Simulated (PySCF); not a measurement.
Isomers of C6H5NO2, mass 123.032 u with the commonest isotopes. Theory: PBE0-D3(BJ)/def2-SVP geometry optimisation, gas phase (PySCF 2.14.0). One conformer each, none proved a minimum here; rigid rotors.

Question: Order these by rotational constant A, largest first.
A. `[O:1]=[CH:2][O:3][c:4]1[cH:5][cH:6][n:7][cH:8][cH:9]1` with O1–C2–O3–C4 0°, C2–O3–C4–C5 179°
B. `[O:1]=[C:2]([OH:3])[c:4]1[cH:5][cH:6][cH:7][cH:8][n:9]1` with O1–C2–O3–H 0°, O1–C2–C4–C5 0°
C. `CC1=COC(=O)[C@@H]1C#N`

Answer: A (4471 MHz), B (3989 MHz), C (2058 MHz).

Question: Order these by rotational constant B, smallest first.
A. `[O:1]=[C:2]([OH:3])[c:4]1[cH:5][cH:6][cH:7][cH:8][n:9]1` with O1–C2–O3–H 0°, O1–C2–C4–C5 0°
B. `CC1=COC(=O)[C@@H]1C#N`
C. `[O:1]=[CH:2][O:3][c:4]1[cH:5][cH:6][n:7][cH:8][cH:9]1` with O1–C2–O3–C4 0°, C2–O3–C4–C5 179°

Answer: C (1163 MHz), A (1271 MHz), B (1874 MHz).

Question: Order these by dipole moment, largest first.
A. `[O:1]=[C:2]([OH:3])[c:4]1[cH:5][cH:6][cH:7][cH:8][n:9]1` with O1–C2–O3–H 0°, O1–C2–C4–C5 0°
B. `[O:1]=[CH:2][O:3][c:4]1[cH:5][cH:6][n:7][cH:8][cH:9]1` with O1–C2–O3–C4 0°, C2–O3–C4–C5 179°
C. `CC1=COC(=O)[C@@H]1C#N`

Answer: C (5.29 D), B (2.37 D), A (2.10 D).

```tsv
SMILES	point group	Ia (u·Å²)	Ib (u·Å²)	Ic (u·Å²)	κ	μa (D)	μb (D)	μc (D)
O=COc1ccncc1	Cs	113.04	434.43	547.44	-0.86	1.34	1.96	0.03
CC1=COC(=O)[C@@H]1C#N	C1	245.63	269.67	480.35	0.64	2.09	4.63	1.47
O=C(O)c1ccccn1	Cs	126.68	397.60	524.28	-0.80	2.08	0.29	0.00
```

Cost: 3 timed runs behind this (PBE0-D3(BJ)/def2-SVP geometry optimisation; inputs of 14 atoms) needed 76 s to 3.4 min of wall time each, on one thread of Intel Xeon Platinum 8559C (where recorded). Some hosts were shared, so the times are rough.
